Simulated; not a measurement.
Values are calculated unless marked as measured or tabulated.
All-electron atom: Ts I in [Rn] 5f14 6d10 7p5 7d2 (a chosen configuration; the ground configuration is not known). Code: a radial shooting solver on a logarithmic mesh with Libxc functionals. Model: scalar-relativistic Kohn-Sham, XLYP, spin-polarised, spherical densities, finite nucleus; open shells are filled with parallel spins first (spin-orbit coupling, left out, can overturn this in heavy ions); Fermi nuclear charge, rms radius 6.13 fm (estimated from 0.836 A^(1/3) + 0.57 fm).

Normalised radial functions P(r) = r R(r), r in bohr:

| r | 6d up |
|---|---|
| 0.001661 | 0.0002 |
| 0.001965 | 0.0003 |
| 0.002325 | 0.0004 |
| 0.002772 | 0.0006 |
| 0.003279 | 0.0009 |
| 0.003879 | 0.0014 |
| 0.004588 | 0.0022 |
| 0.005428 | 0.0033 |
| 0.006421 | 0.0050 |
| 0.007595 | 0.0076 |
| 0.009057 | 0.0116 |
| 0.01071 | 0.0172 |
| 0.01267 | 0.0253 |
| 0.01499 | 0.0369 |
| 0.01774 | 0.0528 |
| 0.02098 | 0.0743 |
| 0.02482 | 0.1023 |
| 0.02959 | 0.1387 |
| 0.03501 | 0.1790 |
| 0.04141 | 0.2212 |
| 0.04899 | 0.2586 |
| 0.05795 | 0.2808 |
| 0.06855 | 0.2744 |
| 0.08109 | 0.2259 |
| 0.09669 | 0.1215 |
| 0.1144 | -0.0238 |
| 0.1353 | -0.1879 |
| 0.1601 | -0.3245 |
| 0.1893 | -0.3773 |
| 0.224 | -0.3023 |
| 0.2649 | -0.0960 |
| 0.3159 | 0.2004 |
| 0.3737 | 0.4492 |
| 0.4421 | 0.5464 |
| 0.523 | 0.4234 |
| 0.6186 | 0.0996 |
| 0.7318 | -0.3245 |
| 0.8657 | -0.7152 |
| 1.032 | -0.9705 |
| 1.221 | -1.0210 |
| 1.445 | -0.9081 |
| 1.709 | -0.7005 |
| 2.021 | -0.4727 |
| 2.391 | -0.2786 |
| 2.829 | -0.1420 |
| 3.373 | -0.0590 |
| 3.99 | -0.0212 |
| 4.72 | -0.0062 |
| 5.583 | -0.0014 |
| 6.605 | -0.0002 |
| 7.813 | 0.0000 |
| 9.242 | 0.0000 |
| 11.02 | 0.0000 |
| 13.04 | 0.0000 |
| 15.42 | 0.0000 |
| 18.24 | 0.0000 |

6d up: eigenvalue -41.204 eV, 3 radial nodes at r = 0.112, 0.281, 0.645 bohr, <r> = 1.33 bohr, 90 % of the charge inside 1.93 bohr.

Time and hardware: the calculation behind this needed 0.35 s on one thread (processor not recorded).
